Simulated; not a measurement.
Species: the nobelium ion No32+. Configuration: [Xe] 4f14 5d2 (the NIST ground configuration).

All-electron calculation, Dirac Kohn-Sham, PBE, spin-unpolarised, spherical densities, point nucleus; open shells fill j = l - 1/2 first. Program: a radial shooting solver on a logarithmic mesh with Libxc functionals.

Energy parts (eV):
| part | energy |
|---|---|
| total | -989549.17 |
| kinetic | 1308630.89 |
| electron-nucleus | -2574677.71 |
| Hartree | 291289.04 |
| exchange-correlation | -14791.39 |

Orbitals (lengths in bohr, moments of r in powers of bohr; r(90%) holds 90 % of the orbital's charge):
| orbital | occ. | eigenvalue (eV) | <r^4> | <r> | r(90%) | <1/r> | small-component weight |
|---|---|---|---|---|---|---|---|
| 1s1/2 | 2 | -150978.5 | 1.095e-07 | 0.01157 | 0.0217 | 151.4 | 1.64e-01 |
| 2s1/2 | 2 | -30155.93 | 0.00001403 | 0.04770 | 0.0762 | 39.23 | 3.95e-02 |
| 2p1/2 | 2 | -29180.23 | 7.765e-06 | 0.03802 | 0.0654 | 38.99 | 3.96e-02 |
| 2p3/2 | 4 | -22679.75 | 0.00001797 | 0.04973 | 0.0810 | 25.71 | 3.18e-02 |
| 3s1/2 | 2 | -8559.936 | 0.0004979 | 0.1250 | 0.185 | 14.04 | 1.38e-02 |
| 3p1/2 | 2 | -8122.436 | 0.0004145 | 0.1167 | 0.178 | 13.89 | 1.37e-02 |
| 3p3/2 | 4 | -6580.415 | 0.0007598 | 0.1375 | 0.206 | 10.36 | 1.14e-02 |
| 3d3/2 | 4 | -5928.549 | 0.0004668 | 0.1178 | 0.183 | 10.26 | 1.13e-02 |
| 3d5/2 | 6 | -5637.488 | 0.0005500 | 0.1238 | 0.191 | 9.636 | 1.08e-02 |
| 4s1/2 | 2 | -2980.129 | 0.009420 | 0.2680 | 0.384 | 6.043 | 5.25e-03 |
| 4p1/2 | 2 | -2778.080 | 0.009325 | 0.2647 | 0.384 | 5.917 | 5.14e-03 |
| 4p3/2 | 4 | -2349.063 | 0.01569 | 0.3031 | 0.437 | 4.712 | 4.27e-03 |
| 4d3/2 | 4 | -2041.013 | 0.01524 | 0.2953 | 0.436 | 4.548 | 4.06e-03 |
| 4d5/2 | 6 | -1965.131 | 0.01739 | 0.3060 | 0.450 | 4.330 | 3.87e-03 |
| 4f5/2 | 6 | -1561.227 | 0.01486 | 0.2855 | 0.435 | 4.112 | 3.54e-03 |
| 4f7/2 | 8 | -1539.449 | 0.01577 | 0.2904 | 0.442 | 4.031 | 3.46e-03 |
| 5s1/2 | 2 | -1346.653 | 0.1217 | 0.5179 | 0.723 | 2.911 | 2.08e-03 |
| 5p1/2 | 2 | -1258.450 | 0.1325 | 0.5268 | 0.740 | 2.817 | 2.00e-03 |
| 5p3/2 | 4 | -1124.147 | 0.2009 | 0.5863 | 0.820 | 2.389 | 1.73e-03 |
| 5d3/2 | 2 | -991.3035 | 0.2369 | 0.6061 | 0.858 | 2.253 | 1.58e-03 |
| 5d5/2 | 0 | -967.8258 | 0.2610 | 0.6215 | 0.879 | 2.178 | 1.53e-03 |
| 6s1/2 | 0 | -769.1676 | 0.9514 | 0.8741 | 1.20 | 1.682 | 1.05e-03 |
| 6p1/2 | 0 | -727.1824 | 1.062 | 0.8964 | 1.24 | 1.630 | 1.01e-03 |
| 6p3/2 | 0 | -669.1416 | 1.466 | 0.9729 | 1.34 | 1.442 | 9.15e-04 |

The highest occupied level is 5d3/2 at -991.30 eV. For comparison, the ionisation energy in NIST's Atomic Spectra Database is 1010 eV (theoretical). In exact Kohn-Sham theory the highest level is minus the ionisation energy, but local and semilocal functionals leave it too shallow, through self-interaction and a potential that decays too fast; potentials with the right tail come closer.

Beside tabulated values, note that spin-unpolarised runs miss the spin-polarisation part of the exchange energy of open shells.

Cost: the run behind this needed 0.22 s of wall time on one thread (processor not recorded).
